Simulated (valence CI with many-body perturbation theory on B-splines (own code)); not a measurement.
# Sensitivity of CI+MBPT for Mt LXXI

Calculated by configuration interaction combined with many-body perturbation theory (CI+MBPT): three valence electrons over a frozen Dirac-Fock core [Kr], a basis of 6 s, 6 p, 5 d, 5 f, 1 g functions for each j, with the one-electron correlation potential Σ1 (screened to all orders), the two-electron term Σ2, the three-electron term Σ3, Breit, model QED; selected single and double excitations, second order for the rest, scaled by the run's own slope (own B-spline code, finite nucleus).

The last digits are not significant, and no measured levels were compared; by estimate large intervals hold to a few tenths of a per cent, small ones and those within an open d or f shell to about a per cent. The list stops below the first excitations out of the core. Only levels of the ground parity were solved; by the run's estimate the other parity begins above the list, which can be wrong where configurations are misplaced.

The reference run has the lowest level (4d3/2^3) J=3/2 and an ionisation energy of 5257.46 eV. Its largest variational space holds 2166 state functions.

Levels are named by their leading jj configuration (3d3/2^4 stands for four electrons in 3d with j = 3/2), which in mixed levels can hold well under half, so a name can repeat and another be missing. Letters in brackets count levels of one name in rising energy.

Changed runs:
A. scale of Σ2 1 → 0
B. size limit of the variational space 10000 → 1500; second order for the rest on → off
C. scale of Σ1 1 → 0; scale of Σ2 1 → 0
D. factor on the speed of light 1 → 1.1 (bad on purpose)

Excitation energies of the reference run in cm⁻¹, and shifts in cm⁻¹:

| Level | Reference | A | B | C | D |
| --- | --- | --- | --- | --- | --- |
| (4d3/2^2 4d5/2) J=5/2 [a] | 1079470 | -1650 | +4.1 | -3950 | -204986 |
| (4d3/2^2 4d5/2) J=3/2 | 1108110 | -1025 | +1.7 | -3324 | -204826 |
| (4d3/2^2 4d5/2) J=9/2 | 1134890 | +1556 | -0.8 | -754 | -204028 |
| (4d3/2^2 4d5/2) J=7/2 | 1139330 | +722 | +4.7 | -1588 | -205007 |
| (4d3/2^2 4d5/2) J=1/2 | 1139340 | -600 | -1.2 | -2897 | -204970 |
| (4d3/2^2 4d5/2) J=5/2 [b] | 1273650 | +1612 | +8.2 | -700 | -206754 |
| Ionisation energy (eV) | 5257.46 | -2.17 | -0.00019 | -5.49 | -22.58 |

Timing: 5 timed runs behind this took 29 to 32 s of wall time each (median 30 s), on one thread of Arm Neoverse V1. The hosts were shared, so the times are rough.
